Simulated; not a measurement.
Species: the radium ion Ra4+. Configuration: [Xe] 4f14 5d9.75 6s2 6p4 5f0.25 (fractional occupations, a model configuration). Calculated with a radial shooting solver on a logarithmic mesh with Libxc functionals: non-relativistic Kohn-Sham, SCAN, spin-unpolarised, spherical densities, point nucleus; meta-GGA in the generalised Kohn-Sham scheme; relativity is left out, which matters for an element this heavy.

Normalised radial functions P(r) = r R(r), r in bohr:

r             4f
0.001865  0.0000
0.002154  0.0000
0.002487  0.0000
0.002895  0.0000
0.003344  0.0000
0.003893  0.0000
0.004496  0.0000
0.005234  0.0000
0.006044  0.0000
0.007037  0.0001
0.008126  0.0001
0.009385  0.0002
0.01093   0.0003
0.01262   0.0006
0.01469   0.0010
0.01696   0.0017
0.01975   0.0029
0.02281   0.0049
0.02655   0.0083
0.03067   0.0136
0.03541   0.0220
0.04123   0.0360
0.04761   0.0565
0.05543   0.0893
0.06402   0.1352
0.07452   0.2048
0.08607   0.2961
0.1002    0.4243
0.1157    0.5790
0.1336    0.7640
0.1556    0.9841
0.1797    1.2023
0.2092    1.4192
0.2416    1.5822
0.2812    1.6816
0.3248    1.6867
0.3781    1.5900
0.4366    1.4113
0.5043    1.1737
0.5871    0.8952
0.678     0.6408
0.7893    0.4096
0.9115    0.2453
1.061     0.1277
1.226     0.0602
1.427     0.0239
1.648     0.0086
1.903     0.0025
2.215     0.0006
2.558     0.0001
2.978     0.0000
3.44      0.0000
4.004     0.0000
4.625     0.0000
5.384     0.0000
6.218     0.0000

4f: eigenvalue -344.15 eV, 0 radial nodes, <r> = 0.381 bohr, 90 % of the charge inside 0.591 bohr.

Cost: the run behind this took 0.19 s of wall time on one thread (processor not recorded).
